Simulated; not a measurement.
Consider the formal exchange of groups at the Sn–C bond: `[SiH3]B[CH2][SnH3]` + `N=C(O)S` → `N=[C](S)[SnH3]` + `OCB[SiH3]`.

Computed with an electronic-structure code on PBE0-D4/def2-TZVP structures; ΔE is electronic, products minus reactants. CCSD(T)/CBS adds triple-zeta CCSD(T) − MP2 to the extrapolated MP2 energy (def2 sets, frozen cores). Functionals use def2-TZVPP. B3LYP here is the variant with VWN-RPA as its local correlation; programs differ in this. def2 core potentials past Kr. For Sn outer-core shells are correlated without core-valence functions, which leaves a few kJ/mol of doubt a bond. Each species was taken in one conformer, which may not be the lowest.

```json
{"level": "r2SCAN-D4", "ΔE (kJ/mol)": "132.8", "difference from CCSD(T)/CBS": "6.7"}
{"level": "PBE0-D4", "ΔE (kJ/mol)": "131.3", "difference from CCSD(T)/CBS": "5.2"}
{"level": "B3LYP-D4", "ΔE (kJ/mol)": "120.1", "difference from CCSD(T)/CBS": "-6.0"}
{"level": "ωB97M-V", "ΔE (kJ/mol)": "127.8", "difference from CCSD(T)/CBS": "1.7"}
{"level": "B2PLYP", "ΔE (kJ/mol)": "122.6", "difference from CCSD(T)/CBS": "-3.5"}
{"level": "r2SCAN", "ΔE (kJ/mol)": "132.1", "difference from CCSD(T)/CBS": "6.0"}
{"level": "PBE0", "ΔE (kJ/mol)": "128.8", "difference from CCSD(T)/CBS": "2.7"}
{"level": "B3LYP", "ΔE (kJ/mol)": "115.4", "difference from CCSD(T)/CBS": "-10.7"}
{"level": "CCSD/def2-TZVPP", "ΔE (kJ/mol)": "123.5", "difference from CCSD(T)/CBS": "-2.6"}
{"level": "CCSD(T)/def2-TZVPP", "ΔE (kJ/mol)": "126.9", "difference from CCSD(T)/CBS": "0.8"}
{"level": "HF/def2-QZVPP", "ΔE (kJ/mol)": "110.6", "difference from CCSD(T)/CBS": "-15.5"}
{"level": "MP2/def2-QZVPP", "ΔE (kJ/mol)": "136.6", "difference from CCSD(T)/CBS": "10.5"}
{"level": "SCS-MP2/def2-QZVPP", "ΔE (kJ/mol)": "126.1", "difference from CCSD(T)/CBS": "0.0"}
{"level": "HF/CBS(def2)", "ΔE (kJ/mol)": "110.4", "difference from CCSD(T)/CBS": "-15.7"}
{"level": "MP2/CBS(def2)", "ΔE (kJ/mol)": "136.7", "difference from CCSD(T)/CBS": "10.6"}
{"level": "CCSD/CBS(def2)", "ΔE (kJ/mol)": "122.6", "difference from CCSD(T)/CBS": "-3.5"}
{"level": "CCSD(T)/CBS", "ΔE (kJ/mol)": "126.1", "difference from CCSD(T)/CBS": "0"}
```

Largest T1 diagnostic among the species: 0.015.

The D4 term adds +4.7 kJ/mol with B3LYP and +2.5 kJ/mol with PBE0; it sums over pairs of atoms, weighted by their polarisabilities, and B3LYP, whose exchange is more repulsive, gets the larger term. In def2-TZVPP, CCSD(T) changes the Hartree–Fock value by +15.2 kJ/mol (the triples alone add +3.5 kJ/mol) and MP2 changes it by +25.7 kJ/mol. From PBE to PBE0 (25 % exact exchange), in def2-TZVPP and without D4, ΔE moves by +4.3 kJ/mol.

CCSD(T)/CBS has its own doubt, a few kJ/mol and more with outer-core shells, so smaller differences from it don't rank the levels.

Wall times of runs on species here (7 to 13 atoms): PBE0-D4/def2-TZVPP single point (4 runs), 2.2 to 3.9 s each; r2SCAN-D4/def2-TZVPP single point (4 runs), 3.5 to 6.5 s each; wB97M-V/def2-TZVPP single point (4 runs), 8.5 to 17 s each; MP2/def2-QZVPP single point (4 runs), 12 to 29 s each; PBE0-D4/def2-TZVP relaxation (4 runs), 21 to 94 s each; PBE0-D4/def2-TZVP vibrational analysis (3 runs), 88 s to 3.9 min each. They ran on 2 to 4 threads of various AMD EPYC, Arm Neoverse and Intel Xeon processors (where recorded). Some hosts were shared, and the program was a development build.
